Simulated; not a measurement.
The same substitution along the group B, Al, Ga, In.

Calculated with an electronic-structure code (gas phase, PBE0-D4/def2-TZVP geometries, no zero-point term in ΔE). CBS: MP2 limit from def2 TZ/QZ plus the TZ coupled-cluster correction, frozen cores. This one scheme is used for every species. DFT in def2-TZVPP. def2 core potentials past Kr. For Ga, In outer-core shells are correlated without core-valence functions, which leaves a few kJ/mol of doubt a bond. Scalar relativity is left out up to krypton. Each species was taken in one conformer, which may not be the lowest.

| reaction | CCSD/CBS(def2) (kcal/mol) | r2SCAN-D4 (kcal/mol) | PBE0-D4 (kcal/mol) |
| --- | --- | --- | --- |
| `C=CB(Cl)Cl` + `FC(F)(F)S` → `C=CSC(F)(F)F` + `ClBCl` | 15.3 | 13.7 | 14.3 |
| `C=[CH][Al]([Cl])[Cl]` + `FC(F)(F)S` → `C=CSC(F)(F)F` + `[Cl][AlH][Cl]` | 12.5 | 10.4 | 10.8 |
| `C=[CH][Ga]([Cl])[Cl]` + `FC(F)(F)S` → `C=CSC(F)(F)F` + `[Cl][GaH][Cl]` | 11.3 | 7.5 | 8.3 |
| `C=[CH][In]([Cl])[Cl]` + `FC(F)(F)S` → `C=CSC(F)(F)F` + `[Cl][InH][Cl]` | 7.8 | 3.9 | 4.6 |

**Question.** Give the CCSD(T)/CBS values in the same order. (Estimate.)

**Answer.** The program gave: 14.8, 11.9, 10.8, 7.5 kcal/mol.

Largest T1 diagnostic: 0.013, for `[Cl][InH][Cl]`.

Wall-clock times of runs on species here (4 to 10 atoms): PBE0-D4/def2-TZVPP single point (10 runs), 0.9 to 8.5 s each; PBE0-D4/def2-TZVP vibrational analysis (8 runs), 11 s to 4.3 min each. They ran on 2 to 4 threads of various AMD EPYC and Arm Neoverse processors (where recorded). Some hosts were shared with other jobs. The program was a development build.
